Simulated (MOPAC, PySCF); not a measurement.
[Nb(=O)(OCH3)3], neutral singlet in the gas phase. 

Z-matrix (Å, degrees):
```
Nb
O 1 1.7276
O 1 1.9069 2 107.93
C 3 1.4080 1 142.79 2 1.57
H 4 1.1127 3 110.09 1 -121.84
H 4 1.1128 5 108.03 3 120.27
H 4 1.1139 5 108.45 6 117.33
O 1 1.9071 2 107.88 3 -120.02
C 8 1.4082 1 142.52 2 0.74
H 9 1.1128 8 110.10 1 -121.00
H 9 1.1128 10 108.04 8 120.27
H 9 1.1140 10 108.44 11 117.34
O 1 1.9072 2 107.89 8 -120.01
C 13 1.4082 1 142.61 2 0.49
H 14 1.1128 13 110.11 1 -120.90
H 14 1.1128 15 108.04 13 120.28
H 14 1.1139 15 108.44 16 117.33
```
Charge 0, spin multiplicity 1.

All levels are single points at this geometry (BP86-D3(BJ)/def2-SVP); Pople sets use spherical d functions. Orbital energies aren't observables, and empty levels follow the basis.

```csv
level,HOMO (eV),LUMO (eV),gap (eV),dipole (D),"vertical IE, Delta-SCF (eV)"
TPSSh-D3(BJ)/def2-TZVP in PySCF,-7.28,-0.97,6.31,0.83,–
B3LYP/6-311+G** (LANL2DZ on Nb) in PySCF,-7.87,-1.17,6.70,0.47,–
B3LYP/6-31G* (LANL2DZ on Nb) in PySCF,-7.58,-0.84,6.74,0.45,9.43
PBE/6-31G* (LANL2DZ on Nb) in PySCF,-6.29,-1.36,4.93,0.42,–
PM6 in MOPAC,-9.96,1.19,11.15,0.33,–
PM7 in MOPAC,-9.96,1.23,11.18,1.22,–
```
